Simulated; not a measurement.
`[SiH3][O][Zn][SH]` + NH₃ → `[NH2][Zn][O][SiH3]` + H₂S  (ligand exchange at a Zn–S bond)

Computed with an electronic-structure code on PBE0-D4/def2-TZVP structures; ΔE is electronic, products minus reactants. CCSD(T)/CBS adds triple-zeta CCSD(T) − MP2 to the extrapolated MP2 energy (def2 sets, frozen cores). This one scheme is used for every species. Functionals use def2-TZVPP. B3LYP here is the variant with VWN-RPA as its local correlation; programs differ in this. Scalar relativity is left out up to krypton. Each species was taken in one conformer, which may not be the lowest.

Question: Is it downhill or uphill in electronic energy at CCSD(T)/CBS, and by how much? (An estimate is asked.)

Answer: the program gave: Uphill: ΔE = +82.5 kJ/mol.

Question: What do these levels give: LDA (SPW92), revPBE-D4, PBE0-D4, B3LYP-D4, r2SCAN0-D4, BHLYP-D4, PBE-QIDH, CCSD/def2-SVP, SCS-MP2/def2-TZVPP, CCSD(T)/def2-TZVPP, MP2/def2-QZVPP, SCS-MP2/def2-QZVPP? (An estimate is asked.)

Answer: the program gave: LDA (SPW92) 73.6, revPBE-D4 79.1, PBE0-D4 85.2, B3LYP-D4 79.8, r2SCAN0-D4 86.4, BHLYP-D4 86.3, PBE-QIDH 84.0, CCSD/def2-SVP 78.6, SCS-MP2/def2-TZVPP 74.2, CCSD(T)/def2-TZVPP 76.2, MP2/def2-QZVPP 79.2, SCS-MP2/def2-QZVPP 77.9 kJ/mol.

Largest T1 diagnostic among the species: 0.015.

From r2SCAN to r2SCAN0 (25 % exact exchange), in def2-TZVPP and without D4, ΔE moves by +4.8 kJ/mol. In def2-TZVPP, CCSD(T) changes the Hartree–Fock value by −16.9 kJ/mol (the triples alone add −1.1 kJ/mol) and MP2 by −17.6 kJ/mol. At CCSD(T), def2-SVP lies −4.8 kJ/mol from the extrapolated value and def2-TZVPP −6.3 kJ/mol.

Wall times of runs on species here (3 to 9 atoms): CCSD(T)/def2-SVP single point (2 runs), 0.15 to 0.51 s each on 2 threads; PBE0-D4/def2-TZVP vibrational analysis (4 runs), 2.9 s to 1.9 min each on 2 to 4 threads. They ran on various AMD EPYC, Arm Neoverse and Intel Xeon processors (where recorded). Some hosts were shared, so the times are rough. The program was a development build.
